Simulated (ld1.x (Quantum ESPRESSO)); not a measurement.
## Pseudopotential generation for Ho: PAW, PBE, scalar-relativistic.

* Element: Ho (Z = 67)
* Generator: ld1.x (Quantum ESPRESSO) 7.5
* Type: PAW
* Functional: PBE
* Relativity: scalar-relativistic
* Frozen core: [Kr] 4d10
* Valence charge: 21
* Reference configuration: 4f11 5s2 5p6 5d0 6s2 6p0
* Partial waves: 5s (bound): rcut 1.65, rcutus 1.80 bohr; 6s (bound): rcut 1.65, rcutus 1.80 bohr; 5p (bound): rcut 2.90, rcutus 3.10 bohr; 6p (bound, empty): rcut 2.90, rcutus 3.10 bohr; 5d (bound, empty): rcut 2.55, rcutus 3.35 bohr; 5d channel at 1.2 Ry: rcut 2.55, rcutus 3.35 bohr; 4f (bound): rcut 0.70, rcutus 0.80 bohr; 4f channel at 1.7 Ry: rcut 0.70, rcutus 0.80 bohr
* Local potential: all-electron potential smoothed inside 0.95 bohr (lloc = -1)
* Core correction: Bessel-smoothed model core, default radius (core density twice the valence density)
* Augmentation charge: BESSEL, radius 0.65 bohr

All-electron outer shells of the reference configuration (PBE, scalar-relativistic, ld1.x):

| shell | level (eV) | outermost node (bohr) | outermost maximum (bohr) |
| --- | --- | --- | --- |
| 4p | -302.99 | 0.27 | 0.51 |
| 4d | -159.15 | 0.25 | 0.53 |
| 5s | -50.38 | 0.61 | 1.14 |
| 5p | -25.87 | 0.66 | 1.29 |
| 6s | -3.79 | 1.55 | 3.43 |
| 4f | -3.14 | – | 0.53 |
| 6p | -1.15 | 1.90 | 4.75 |
| 5d | -1.04 | 0.75 | 2.11 |

Results:

- Configuration tests: test run stopped at test 3 of 7 (negative rho)
- Lowest eigenvalue of the overlap operator: -2.73 (d channel); it is negative, so in a basis up to 400 Ry S is not positive definite and the file is unfit for use

The ghost test of this file was not conclusive. Its overlap operator is not positive definite in a basis up to 400 Ry (lowest eigenvalue s -0.16, p -1.75, d -2.73), so the file is unfit for use: the generalised eigenproblem breaks down once the basis is large enough, and its test numbers describe a broken file.

Generation and tests took about 2.7 s on one core of a shared server CPU.
